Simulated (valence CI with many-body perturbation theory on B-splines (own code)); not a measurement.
Values are calculated unless marked as measured or tabulated.
## Pa⁸⁴⁺: input, log and results

The program does CI of the valence electrons with many-body perturbation theory for a frozen closed Dirac-Fock core.

Command, and the settings that its task file holds:

```sh
python run_cv.py task.json out
```

```
atom Pa  Z=91  mass_number=231  rms_radius_fm=5.6995
core [He]
valence 2s2 2p3
avg = 1
basis = S
breit = 1
cap = 10000
capref = 1200
cscale = 1
de = 0.0
dress = 0
eps = 2e-08
extrap = 1
h = 0.27
hh = 1
l2 = 3
lcore = 4
maxit = 60
n2 = 5
natural = 1
nlev = 21
nno = [3, 3, 3, 2, 1]
nroot = 26
ns = 2
nsp = [3, 3, 2, 1, 0]
pt2 = 1
qed = 1
rpa = 1
s1 = 1
s2 = 1
s3 = 1
screen = 1
tol = 2e-05
whole = 1
```

Log. The first blocks belong to the next ion, which gives the ionisation energy. Fields: 2J, parity (1 odd), roots, reference size, generating configurations, candidates as configurations/state functions, variational space P, stored matrix elements, Davidson steps; e2 is the range of second-order energies in hartree. The first line gives the box (bohr), its intervals, the orbitals and the steps of their self-consistent field. Window is the range of levels sought, series limit the energy at which the first omitted orbital would enter, core excitation an estimate of the first excitation out of the core, left out the lowest levels not solved, and shifts from estimates the range by which levels moved from their first estimate, all in cm⁻¹.

```
rmax 0.7 intervals 51 orbitals 36 references ['2s2 2p3', '2s 2p4', '2p5'] scf 2 t 0.3
2J=0 par=0 roots 2 ref 28 generators 3 cand 1153/1578 P 714/1000 nnz 0 it 0
2J=0 par=0 roots 2 ref 28 generators 3 cand 465/606 P 933/1326 nnz 0 it 4
   second order: generators 4 cand 246/280 e2 -0.00000 -0.00000
reference levels 430, estimated 275, window 137099785 1/cm; series limit 174714418, core excitation 754403851
2J=3 par=1 roots 10 ref 68 generators 8 cand 4862/29449 P 1250/4582 nnz 1.9e+06 it 5
2J=3 par=1 roots 10 ref 68 generators 11 cand 5965/43236 P 2266/9989 nnz 7.4e+06 it 5
   second order: generators 16 cand 6717/50508 e2 -0.01691 -0.00197
2J=5 par=1 roots 4 ref 53 generators 4 cand 4532/32621 P 956/3598 nnz 1.4e+06 it 5
2J=5 par=1 roots 4 ref 53 generators 5 cand 4524/33530 P 1948/9992 nnz 8.2e+06 it 5
   second order: generators 9 cand 6125/55672 e2 -0.00712 -0.00241
2J=1 par=1 roots 6 ref 45 generators 6 cand 4269/16960 P 1352/3549 nnz 1.1e+06 it 5
2J=1 par=1 roots 6 ref 45 generators 8 cand 4387/17869 P 2979/9998 nnz 6.9e+06 it 5
   second order: generators 13 cand 4725/23819 e2 -0.00162 -0.00018
2J=5 par=0 roots 6 ref 60 generators 7 cand 5951/47221 P 1055/3610 nnz 1.4e+06 it 4
2J=5 par=0 roots 6 ref 60 generators 9 cand 6176/52049 P 2190/9992 nnz 7.6e+06 it 5
   second order: generators 15 cand 6606/62773 e2 -0.01288 -0.00349
2J=1 par=0 roots 7 ref 53 generators 7 cand 4260/16903 P 1373/3565 nnz 1.1e+06 it 5
2J=1 par=0 roots 7 ref 53 generators 9 cand 4378/17814 P 3012/9995 nnz 6.9e+06 it 5
   second order: generators 15 cand 5183/24854 e2 -0.00207 -0.00020
2J=3 par=0 roots 9 ref 72 generators 6 cand 4895/29559 P 1152/4306 nnz 1.9e+06 it 5
2J=3 par=0 roots 9 ref 72 generators 10 cand 6909/52043 P 2224/9997 nnz 7.5e+06 it 9
   second order: generators 15 cand 6498/50644 e2 -0.01517 -0.00324
2J=7 par=1 roots 1 ref 30 generators 1 cand 1645/13854 P 867/3540 nnz 1.3e+06 it 5
2J=7 par=1 roots 1 ref 30 generators 2 cand 2823/27453 P 1716/9998 nnz 1.3e+07 it 5
   second order: generators 4 cand 2943/27513 e2 -0.00004 -0.00004
2J=7 par=0 roots 1 ref 27 generators 2 cand 2636/27891 P 937/3515 nnz 1.2e+06 it 4
2J=7 par=0 roots 1 ref 27 generators 2 cand 2417/26895 P 1748/9995 nnz 1.2e+07 it 5
   second order: generators 5 cand 3823/37246 e2 -0.00013 -0.00013
2J=9 par=0 roots 1 ref 8 generators 1 cand 1403/13661 P 884/3508 nnz 1.4e+06 it 4
2J=9 par=0 roots 1 ref 8 generators 1 cand 1235/12660 P 1649/9843 nnz 1.3e+07 it 5
   second order: generators 3 cand 1309/12167 e2 -0.00002 -0.00002
left out: unestimated 192406905, estimated 147462098, shifts from estimates -52 to 207
```

Task: What became of the run, and why?

Result: It gave no result: the setting left no core shell for the response of the core. The program said: "need at least one array to concatenate".

The calculation behind this lasted 8.4 s of wall time on one thread of Arm Neoverse V2. The host was shared with other jobs, which can slow a run.
